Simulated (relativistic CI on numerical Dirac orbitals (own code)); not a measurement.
**Sensitivity of the levels of Fm¹²⁺ to α and to the nuclear radius**

These numbers are calculated, not measured: Dirac-Coulomb-Breit CI, KLI orbitals optimised for each configuration, derivatives by finite differences, unscaled Slater integrals, QED left out (own radial code, finite nucleus).

CI space (outside the closed core [Xe] 4f14 5d10 6s2): 5f6.6p2. The list is cut by size and lacks configurations that can hold low levels.

With x = (α/α₀)² − 1 an excitation energy changes as ω = ω₀ + qx; K = 2q/ω₀ is the relative enhancement. Terms are leading LS components, so labels can repeat. The field-shift factor is F = δν/δ⟨r²⟩ for the transition from the lowest level.

Lowest level 5f6.6p2 5D_0.

| Level | ω₀ (cm⁻¹) | q (cm⁻¹) | K | F (GHz/fm²) |
| --- | --- | --- | --- | --- |
| 5f6.6p2 7F_1 | 11202.1 | 18150 | 3.24 | 4.33 |
| 5f6.6p2 7F_2 | 20040.8 | 28480 | 2.84 | 7.19 |
| 5f6.6p2 7F_3 | 26488.2 | 33370 | 2.52 | 8.7 |
| 5f6.6p2 7F_4 | 31399.8 | 35670 | 2.27 | 9.58 |
| 5f6.6p2 7F_0 | 33758.5 | 29680 | 1.76 | 9.51 |
| 5f6.6p2 7F_6 | 34372.5 | 22370 | 1.3 | 8.58 |
| 5f6.6p2 7F_5 | 34834.7 | 34970 | 2.01 | 10 |
| 5f6.6p2 5L_6 | 45249.8 | 29150 | 1.29 | 11.1 |
| 5f6.6p2 7F_1 | 45853.9 | 35660 | 1.56 | 12.3 |
| 5f6.6p2 5G_2 | 50196.6 | 20500 | 0.817 | 9.69 |
| 5f6.6p2 5H_3 | 52494.9 | 23160 | 0.882 | 10.1 |
| 5f6.6p2 5K_5 | 55205.1 | 29030 | 1.05 | 11.3 |
| 5f6.6p2 5I_4 | 55535.4 | 26420 | 0.951 | 10.6 |
| 5f6.6p2 5L_7 | 55913.7 | 30640 | 1.1 | 12.8 |
| 5f6.6p2 5D_2 | 55962.7 | 37230 | 1.33 | 14 |
| 5f6.6p2 5L_6 | 61107.6 | 40410 | 1.32 | 15 |
| 5f6.6p2 5F_3 | 62366.3 | 34190 | 1.1 | 14.2 |
| 5f6.6p2 5L_8 | 63051.9 | 34250 | 1.09 | 14.7 |
| 5f6.6p2 5H_4 | 63694.7 | 31980 | 1 | 13.7 |
| 5f6.6p2 5H_5 | 63989.0 | 26710 | 0.835 | 12.2 |
| 5f6.6p2 5L_10 | 64386.5 | 30270 | 0.94 | 14.6 |
| 5f6.6p2 5G_2 | 65251.0 | 31650 | 0.97 | 13 |
| 5f6.6p2 5L_9 | 67142.8 | 36490 | 1.09 | 15.4 |

At this charge energies of transitions that change n are usually good to better than 1 %, and those within a shell (Δn = 0) to a few per cent. Terms inside the open d or f shell come out 10 to 20 % too wide with unscaled integrals. Levels and lines within the n = 5 or 6 shells can be off by up to 10 % or somewhat more, and those that change n by about 2 %, since core polarisation is missing.
